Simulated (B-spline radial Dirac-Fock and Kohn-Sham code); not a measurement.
Scattering functions of Po⁴⁺

System: polonium as Po⁴⁺, [Xe] 4f14 5d9 6s2 6p1 (an excited configuration).

The computed values come from a B-spline atomic structure program: configuration-average Dirac-Fock orbitals. f₀ is the Fourier transform of the spherical electron density, S the Waller-Hartree incoherent function, and s = sin θ/λ. The electron scattering factor follows from the Mott-Bethe formula f_e = 0.023934 Å⁻¹·(Z − f₀)/s².

```csv
s (Å⁻¹),f₀,S,f_e (Å)
0,80.000,0.000,–
0.05,79.263,0.802,45.346
0.1,77.198,2.855,16.280
0.15,74.167,5.433,10.460
0.2,70.597,8.003,8.020
0.25,66.844,10.399,6.570
0.3,63.140,12.660,5.547
0.35,59.608,14.849,4.766
0.4,56.299,16.985,4.144
0.45,53.226,19.058,3.637
0.5,50.389,21.060,3.218
0.6,45.371,24.855,2.568
0.7,41.112,28.360,2.095
0.8,37.445,31.507,1.741
0.9,34.221,34.260,1.471
1,31.336,36.666,1.260
1.1,28.732,38.815,1.093
1.2,26.385,40.786,0.958
1.4,22.439,44.370,0.752
1.6,19.452,47.602,0.603
1.8,17.282,50.554,0.493
2,15.712,53.250,0.409
2.5,13.062,58.796,0.272
3,10.890,62.726,0.194
3.5,8.909,65.545,0.147
4,7.317,67.701,0.115
5,5.444,70.860,0.075
6,4.570,73.049,0.053
```

f₀ starts at the number of electrons, 80, and has fallen to half at s ≈ 0.73 Å⁻¹. The sum of ⟨r²⟩ over the electrons is 40.68 bohr². For an ion f_e diverges as s goes to zero, because of the net charge.
